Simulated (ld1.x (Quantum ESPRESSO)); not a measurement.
# BP86 ultrasoft dataset for francium (Fr), fully relativistic all-electron reference.

The input file (ld1.x (Quantum ESPRESSO) 7.5):

```
&input
   title='Fr', zed=87., rel=2, dft='BP', iswitch=3,
   config='[Rn] 6d0 7s0.5 7p0.5', rel_dist='average',
   nld=5, rlderiv=4.85, eminld=-4.0, emaxld=5.0, deld=0.02
 /
 &inputp
   pseudotype=3, tm=.true., lloc=-1, rcloc=2.20,
   nlcc=.false.,
   file_pseudopw='Fr.UPF', file_wfcaegen='ae.wfc', file_wfcncgen='nc.wfc', file_beta='beta', file_chi='chi', file_wfcusgen='us.wfc'
 /
6
6S  1  0   2.00   0.00  2.25  2.65  0.0
7S  2  0   0.50   0.00  2.25  2.65  0.0
6P  2  1   6.00   0.00  3.15  4.40  0.0
7P  3  1   0.50   0.00  3.15  4.40  0.0
6D  3  2   0.00   0.00  4.05  4.45  0.0
6D  3  2   0.00   1.05  4.05  4.45  0.0
 &test
   configts(1)='6s2 6p6 6d0 7s0.5 7p0.5'
 /
```

Command:

```bash
ld1.x < Fr.in > Fr.out
```

Output (shortened: banner, matrices, multipoles, cross overlaps and the repeated all-electron block are left out):

```
Program LD1 v.7.5
 classical turning point too close to mesh           7           1           1
 classical turning point too close to mesh           7           1          -2
     --------------------------- All-electron run ----------------------------

     Fr
     dirac relativistic calculation

     atomic number is 87.00
     dft =BP   lsd =0 sic =0 latt =0  beta=0.20 tr2=1.0E-14
     Exchange-correlation= BP
                           (   1   1   1   1   0   0   0)
     mesh =1287 r(mesh) = 100.39294 a.u. xmin = -7.00 dx = 0.01250
     1 Ry =  13.60569312 eV, c = 137.03599908

     n l j   nl                  e(Ry)          e(Ha)          e(eV)
     Spin orbit split results
     1 0 0.5 1S 1( 2.00)     -7439.7738     -3719.8869   -101223.2790
     2 0 0.5 2S 1( 2.00)     -1359.6081      -679.8040    -18498.4101
     2 1 0.5 2P 1( 2.00)     -1308.3483      -654.1742    -17800.9857
     2 1 1.5 2P 1( 4.00)     -1094.3777      -547.1888    -14889.7666
     3 0 0.5 3S 1( 2.00)      -335.3451      -167.6725     -4562.6022
     3 1 0.5 3P 1( 2.00)      -312.1442      -156.0721     -4246.9382
     3 1 1.5 3P 1( 4.00)      -263.5927      -131.7963     -3586.3614
     4 0 0.5 4S 1( 2.00)       -81.1562       -40.5781     -1104.1857
     4 1 0.5 4P 1( 2.00)       -70.9017       -35.4508      -964.6663
     4 1 1.5 4P 1( 4.00)       -58.6202       -29.3101      -797.5682
     3 2 1.5 3D 1( 4.00)      -226.2047      -113.1023     -3077.6714
     3 2 2.5 3D 1( 6.00)      -216.0941      -108.0470     -2940.1098
     5 0 0.5 5S 1( 2.00)       -16.2906        -8.1453      -221.6448
     5 1 0.5 5P 1( 2.00)       -12.5297        -6.2649      -170.4756
     5 1 1.5 5P 1( 4.00)        -9.8974        -4.9487      -134.6609
     4 2 1.5 4D 1( 4.00)       -42.1047       -21.0524      -572.8636
     4 2 2.5 4D 1( 6.00)       -39.8212       -19.9106      -541.7956
     6 0 0.5 6S 1( 2.00)        -2.1408        -1.0704       -29.1266
     5 2 1.5 5D 1( 4.00)        -4.4864        -2.2432       -61.0401
     5 2 2.5 5D 1( 6.00)        -4.1215        -2.0608       -56.0761
     4 3 2.5 4F 1( 6.00)       -18.2380        -9.1190      -248.1411
     4 3 3.5 4F 1( 8.00)       -17.6781        -8.8390      -240.5222
     6 1 0.5 6P 1( 2.00)        -1.2054        -0.6027       -16.4009
     6 1 1.5 6P 1( 4.00)        -0.8690        -0.4345       -11.8231
     6 2 1.5 6D 1( 0.00)        -0.0590        -0.0295        -0.8030
     6 2 2.5 6D 1( 0.00)        -0.0523        -0.0261        -0.7115
     7 0 0.5 7S 1( 0.50)        -0.1990        -0.0995        -2.7071
     7 1 0.5 7P 1( 0.17)        -0.0901        -0.0450        -1.2257
     7 1 1.5 7P 1( 0.33)        -0.0740        -0.0370        -1.0064
     Averaged results
     1 0     1S 1( 2.00)     -7439.7738     -3719.8869   -101223.2790
     2 0     2S 1( 2.00)     -1359.6081      -679.8040    -18498.4101
     2 1     2P 1( 6.00)     -1165.7012      -582.8506    -15860.1730
     3 0     3S 1( 2.00)      -335.3451      -167.6725     -4562.6022
     3 1     3P 1( 6.00)      -279.7765      -139.8883     -3806.5537
     4 0     4S 1( 2.00)       -81.1562       -40.5781     -1104.1857
     4 1     4P 1( 6.00)       -62.7140       -31.3570      -853.2675
     3 2     3D 1(10.00)      -220.1383      -110.0692     -2995.1344
     5 0     5S 1( 2.00)       -16.2906        -8.1453      -221.6448
     5 1     5P 1( 6.00)       -10.7748        -5.3874      -146.5991
     4 2     4D 1(10.00)       -40.7346       -20.3673      -554.2228
     6 0     6S 1( 2.00)        -2.1408        -1.0704       -29.1266
     5 2     5D 1(10.00)        -4.2675        -2.1337       -58.0617
     4 3     4F 1(14.00)       -17.9180        -8.9590      -243.7875
     6 1     6P 1( 6.00)        -0.9811        -0.4906       -13.3490
     6 2     6D 1( 0.00)        -0.0550        -0.0275        -0.7481
     7 0     7S 1( 0.50)        -0.1990        -0.0995        -2.7071
     7 1     7P 1( 0.50)        -0.0793        -0.0397        -1.0795

     final scf error:  5.1E-15 reached in  34 iterations

     Etot =  -48662.634269 Ry,  -24331.317134 Ha, -662088.868420 eV

     Ekin =   58068.171281 Ry,   29034.085641 Ha,  790057.718663 eV
     Encl = -124299.064023 Ry,  -62149.532012 Ha,-1691174.920579 eV
     Eh   =   18439.463484 Ry,    9219.731742 Ha,  250881.681521 eV
     Exc  =    -871.205011 Ry,    -435.602505 Ha,  -11853.348025 eV

     normalization and overlap integrals

     s(1S/1S) =  1.000000  <r> =   0.0148  <r2> =    0.0003  r(max) =   0.0090
     s(2S/2S) =  1.000000  <r> =   0.0614  <r2> =    0.0045  r(max) =   0.0528
     s(2P/2P) =  1.000000  <r> =   0.0501  <r2> =    0.0032  r(max) =   0.0386
     s(2P/2P) =  1.000000  <r> =   0.0597  <r2> =    0.0043  r(max) =   0.0466
     s(3S/3S) =  1.000000  <r> =   0.1598  <r2> =    0.0294  r(max) =   0.1491
     s(3P/3P) =  1.000000  <r> =   0.1506  <r2> =    0.0265  r(max) =   0.1383
     s(3P/3P) =  1.000000  <r> =   0.1679  <r2> =    0.0328  r(max) =   0.1548
     s(4S/4S) =  1.000000  <r> =   0.3499  <r2> =    0.1383  r(max) =   0.3317
     s(4P/4P) =  1.000000  <r> =   0.3495  <r2> =    0.1391  r(max) =   0.3276
     s(4P/4P) =  1.000000  <r> =   0.3849  <r2> =    0.1684  r(max) =   0.3621
     s(3D/3D) =  1.000000  <r> =   0.1453  <r2> =    0.0248  r(max) =   0.1205
     s(3D/3D) =  1.000000  <r> =   0.1505  <r2> =    0.0264  r(max) =   0.1236
     s(5S/5S) =  1.000000  <r> =   0.7503  <r2> =    0.6299  r(max) =   0.7023
     s(5P/5P) =  1.000000  <r> =   0.7892  <r2> =    0.7001  r(max) =   0.7291
     s(5P/5P) =  1.000000  <r> =   0.8719  <r2> =    0.8545  r(max) =   0.8058
     s(4D/4D) =  1.000000  <r> =   0.3850  <r2> =    0.1710  r(max) =   0.3531
     s(4D/4D) =  1.000000  <r> =   0.3960  <r2> =    0.1807  r(max) =   0.3621
     s(6S/6S) =  1.000000  <r> =   1.7649  <r2> =    3.4943  r(max) =   1.5826
     s(5D/5D) =  1.000000  <r> =   1.0168  <r2> =    1.1808  r(max) =   0.8906
     s(5D/5D) =  1.000000  <r> =   1.0497  <r2> =    1.2590  r(max) =   0.9246
     s(4F/4F) =  1.000000  <r> =   0.3945  <r2> =    0.1839  r(max) =   0.3116
     s(4F/4F) =  1.000000  <r> =   0.4002  <r2> =    0.1892  r(max) =   0.3156
     s(6P/6P) =  1.000000  <r> =   2.0521  <r2> =    4.7710  r(max) =   1.7711
     s(6P/6P) =  1.000000  <r> =   2.3454  <r2> =    6.2519  r(max) =   2.0069
     s(6D/6D) =  1.000000  <r> =   6.0811  <r2> =   46.3611  r(max) =   3.7494
     s(6D/6D) =  1.000000  <r> =   6.5492  <r2> =   53.3416  r(max) =   4.2486
     s(7S/7S) =  1.000000  <r> =   5.4210  <r2> =   33.5364  r(max) =   4.5226
     s(7P/7P) =  1.000000  <r> =   7.5504  <r2> =   64.8850  r(max) =   6.4179
     s(7P/7P) =  1.000000  <r> =   8.4032  <r2> =   79.7743  r(max) =   7.2724

     ------------------------ End of All-electron run ------------------------

     --------------------- Generating US pseudopotential ---------------------

      Generating local potential from pseudized AE potential:
      Matching radius rcloc =   2.2000

      Local pseudo, rcloc= 2.190 Estimated cut-off energy=     5.20 Ry

     Fully relativistic calculation: |psi|^2

     Wfc 6S LC norm =  0.99980786 SC norm =  0.00019214 missing  0.00000000

     Wfc 7S LC norm =  0.99998130 SC norm =  0.00001790 missing  0.00000081

     Wfc 6P LC norm =  0.99985981 SC norm =  0.00014018 missing  0.00000001

     Wfc 6P LC norm =  0.99989341 SC norm =  0.00010652 missing  0.00000006

     Wfc 7P LC norm =  0.99999171 SC norm =  0.00000814 missing  0.00000016

     Wfc 7P LC norm =  0.99999334 SC norm =  0.00000560 missing  0.00000106

     Wfc 6D LC norm =  0.99998405 SC norm =  0.00001578 missing  0.00000017

     Wfc 6D LC norm =  0.99998682 SC norm =  0.00001139 missing  0.00000179

      Wfc   6S  rcut= 2.246  Using Troullier-Martins method
      Wfc-us  6S rcutus= 2.675  Estimated cut-off energy=     7.61 Ry

      Wfc   7S  rcut= 2.246  Using Troullier-Martins method
      Wfc-us  7S rcutus= 2.675  Estimated cut-off energy=    15.05 Ry

      Wfc   6P  rcut= 3.187  Using Troullier-Martins method
      Wfc-us  6P rcutus= 4.411  Estimated cut-off energy=     4.63 Ry

      Wfc   6P  rcut= 3.187  Using Troullier-Martins method
      Wfc-us  6P rcutus= 4.411  Estimated cut-off energy=     4.51 Ry

      Wfc   7P  rcut= 3.187  Using Troullier-Martins method
      Wfc-us  7P rcutus= 4.411  Estimated cut-off energy=     8.64 Ry

      Wfc   7P  rcut= 3.187  Using Troullier-Martins method
      Wfc-us  7P rcutus= 4.411  Estimated cut-off energy=     8.46 Ry

      Wfc   6D  rcut= 4.092  Using Troullier-Martins method
      Wfc-us  6D rcutus= 4.411  Estimated cut-off energy=     5.73 Ry

      Wfc   6D  rcut= 4.092  Using Troullier-Martins method
      Wfc-us  6D rcutus= 4.411  Estimated cut-off energy=     5.70 Ry

      Wfc   6D  rcut= 4.092  Using Troullier-Martins method
      Wfc-us  6D rcutus= 4.411  Estimated cut-off energy=    11.23 Ry

      Wfc   6D  rcut= 4.092  Using Troullier-Martins method
      Wfc-us  6D rcutus= 4.411  Estimated cut-off energy=    11.11 Ry

     ------------------- End of pseudopotential generation -------------------

 classical turning point too close to mesh           7           1           1
 classical turning point too close to mesh           7           1          -2
     Computing logarithmic derivative in   4.84458

       Warning: n=2, l=1 expected 0 nodes, found 1
       Setting wfc to zero for this iteration
       (This warning will only be printed once per wavefunction)

     Message from routine run_pseudo:
     Warning: convergence not achieved
     Computing logarithmic derivative in   4.84458
     Computing the partial wave expansion
     R is outside the sphere for l=    0 j= 0.50
     R is outside the sphere for l=    0 j= 0.50
     R is outside the sphere for l=    1 j= 0.50
     R is outside the sphere for l=    1 j= 0.50
     R is outside the sphere for l=    1 j= 1.50
     R is outside the sphere for l=    1 j= 1.50
     R is outside the sphere for l=    2 j= 1.50
     R is outside the sphere for l=    2 j= 1.50
     R is outside the sphere for l=    2 j= 2.50
     R is outside the sphere for l=    2 j= 2.50

     ---------------------- Testing the pseudopotential ----------------------

     Fr
     dirac relativistic calculation

     atomic number is 87.00   valence charge is  9.00
     dft =BP   lsd =0 sic =0 latt =0  beta=0.20 tr2=1.0E-14
     mesh =1287 r(mesh) = 100.39294 xmin = -7.00 dx = 0.01250

     n l  j  nl             e AE (Ry)       e PS (Ry)    De AE-PS (Ry)
     1 0 0.5 6S   1( 2.00)       -2.14077       -2.15863        0.01786  !
     2 1 0.5 6P   1( 2.00)       -1.20545       -1.22459        0.01914  !
     2 1 1.5 6P   1( 4.00)       -0.86898       -0.88851        0.01952  !
     3 2 1.5 6D   1( 0.00)       -0.05902       -0.07167        0.01265  !
     3 2 2.5 6D   1( 0.00)       -0.05230       -0.06435        0.01205  !
     2 0 0.5 7S   1( 0.50)       -0.19897       -0.18085       -0.01811  !
     3 1 0.5 7P   1( 0.17)       -0.09009       -0.08073       -0.00936  !
     3 1 1.5 7P   1( 0.33)       -0.07397       -0.07282       -0.00114

     eps = 9.7E-12  iter =201

     Etot =  -48662.634269 Ry,  -24331.317134 Ha, -662088.868420 eV
     Etotps =   -38.844397 Ry,     -19.422198 Ha,    -528.504945 eV

     Ekin =       5.610611 Ry,       2.805306 Ha,      76.336258 eV
     Encl =     -79.518174 Ry,     -39.759087 Ha,   -1081.899876 eV
     Ehrt =      30.102243 Ry,      15.051122 Ha,     409.561883 eV
     Ecxc =      -5.870082 Ry,      -2.935041 Ha,     -79.866538 eV
     Epseu=      10.831005 Ry,       5.415502 Ha,     147.363329 eV

     ---------------------- End of pseudopotential test ----------------------
```

A Bessel basis up to 400 Ry misses an occupied level by 0.58 Ry, so cutoffs and ghosts were not judged. Its overlap operator is not positive definite in a basis up to 400 Ry (lowest eigenvalue p1/2 -0.90, p3/2 -0.76, d3/2 -0.93, d5/2 -0.81), so the file is unfit for use: the generalised eigenproblem breaks down once the basis is large enough, and its test numbers describe a broken file.

Generation and configuration tests took about 3.5 s on one core of a shared server CPU.
